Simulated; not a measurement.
Results of a calculation; reference values are marked as such.
Hg15+, configuration [Kr] 4d10 4f14 5p5 (not the ground configuration). Code: a radial shooting solver on a logarithmic mesh with Libxc functionals. Model: Dirac Kohn-Sham, AM05, spin-unpolarised, spherical densities, point nucleus; open shells fill j = l - 1/2 first.

Unscreened Slater integrals over Kohn-Sham orbitals (eV). Large and small components are both included.

| integral | value |
|---|---|
| F0(5p3/2,5p3/2) | 26.124 |
| F2(5p3/2,5p3/2) | 14.218 |
| F0(5p3/2,5p1/2) | 26.938 |
| G2(5p3/2,5p1/2) | 14.275 |
| F0(5p3/2,4f7/2) | 31.807 |
| F2(5p3/2,4f7/2) | 10.424 |
| G2(5p3/2,4f7/2) | 3.6426 |
| G4(5p3/2,4f7/2) | 3.2471 |
| F0(5p3/2,4f5/2) | 31.873 |
| F2(5p3/2,4f5/2) | 10.330 |
| G2(5p3/2,4f5/2) | 3.5595 |
| G4(5p3/2,4f5/2) | 3.1828 |
| F0(5p1/2,5p1/2) | 27.883 |
| F0(5p1/2,4f7/2) | 33.556 |
| G4(5p1/2,4f7/2) | 3.9121 |
| F0(5p1/2,4f5/2) | 33.632 |
| G2(5p1/2,4f5/2) | 4.4307 |
| F0(4f7/2,4f7/2) | 52.759 |
| F2(4f7/2,4f7/2) | 26.612 |
| F4(4f7/2,4f7/2) | 17.037 |
| F6(4f7/2,4f7/2) | 12.359 |
| F0(4f7/2,4f5/2) | 53.078 |
| F2(4f7/2,4f5/2) | 26.752 |
| F4(4f7/2,4f5/2) | 17.122 |
| G2(4f7/2,4f5/2) | 26.604 |
| G4(4f7/2,4f5/2) | 17.032 |
| G6(4f7/2,4f5/2) | 12.355 |
| F0(4f5/2,4f5/2) | 53.404 |
| F2(4f5/2,4f5/2) | 26.900 |
| F4(4f5/2,4f5/2) | 17.214 |

Time and hardware: the calculation behind this took 0.21 s of wall time on one thread (processor not recorded).
